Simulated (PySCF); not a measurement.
A GIAO shielding run with PySCF 2.14.0 with density-fitted response routines (density fitting, scalar relativity only through the core potential, gas phase) on Ga(SbMe3)Cl3 (SMILES [CH3][Sb]([CH3])([CH3])->[Ga]([Cl])([Cl])[Cl]):

```
$ OMP_NUM_THREADS=1 python probes_run.py task.json out

{"job": {"kind": "nmr", "xc": "PBE", "basis": {"default": "pcSseg-1", "Ga": "pcSseg-2", "Sb": "def2-TZVP"}, "pop": false}, "charge": 0, "multiplicity": 1}
Ga    -0.042493    -0.017789    -2.685859
Sb     0.071335    -0.005684    -0.017276
C      1.166613     1.555343     0.942366
C     -1.879136     0.218291     0.815505
C      0.799571    -1.759528     0.957860
H      1.077306     1.463678     2.033390
H      0.762857     2.521990     0.612073
H      2.221678     1.486935     0.644826
H     -2.306496     1.157567     0.439011
H     -2.502039    -0.618566     0.471572
H     -1.833781     0.232263     1.912759
H      0.217489    -2.621021     0.603380
H      1.854932    -1.906401     0.691492
H      0.697877    -1.657530     2.046819
Cl     2.000967    -0.022297    -3.396533
Cl    -1.161477     1.818346    -3.007617
Cl    -1.173732    -1.846207    -3.003498
```

Hardware: 1 thread of an Intel Xeon, shared host.

Task: How large is the calculation?

Result: 132 electrons, 281 basis functions and 1474 auxiliary functions.

Task: How long does it take, and how much memory does it need?

Result: 4.4 min of wall time, with 17 SCF cycles; peak memory 1.2 GiB. Times on a shared host scatter by some tens of per cent.

Task: And these other runs on the same molecule and hardware: GIAO shielding at B3LYP/pcSseg-1 (pcSseg-2 on Ga, def2-TZVP on Sb); GIAO shielding at PBE0/pcSseg-1 (pcSseg-2 on Ga, def2-TZVP on Sb)?

Result: B3LYP/pcSseg-1 (pcSseg-2 on Ga, def2-TZVP on Sb): 281 functions, 3.5 min; PBE0/pcSseg-1 (pcSseg-2 on Ga, def2-TZVP on Sb): 281 functions, 3.9 min.
